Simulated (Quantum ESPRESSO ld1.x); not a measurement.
The numbers below are computed, except where a source is named.
Q: All-electron atom: the uranium ion U4+ in [Xe] 4f14 5d10 5f2 6s1 6p6 6d1 (not the ground configuration). Level of theory: Dirac Kohn-Sham, PBEsol, spin-unpolarised, spherical densities, point nucleus; open shells fill j = l - 1/2 first (ld1.x of Quantum ESPRESSO 7.5).

Spin-orbit splittings of the eigenvalues, e(l+1/2) - e(l-1/2), with zeta = 2 splitting/(2l+1) and mean radii in bohr:

shell  occ.  splitting (eV)  zeta (eV)  <r> j=l-1/2  <r> j=l+1/2
2p        6            3828       2552      0.04577      0.05600
3p        6           881.9      588.0       0.1383       0.1567
3d       10           178.9      71.55       0.1351       0.1405
4p        6               ?          ?       0.3184       0.3549
4d       10           42.29      16.92       0.3517       0.3627
4f       14           11.02      3.148       0.3520       0.3574
5p        6           54.68      36.45       0.6939       0.7724
5d       10           8.171      3.269       0.8633       0.8906
5f        2           1.019     0.2912        1.287        1.311
6p        6           10.26      6.839        1.575        1.762
6d        1           1.122     0.4488        2.253        2.319
7p        0           2.422      1.614        3.368        3.680

Estimate the 4p splitting.

A: 230.1 eV (zeta = 153.4 eV).

The calculation behind this needed 2.1 s of wall time on one thread (processor not recorded).
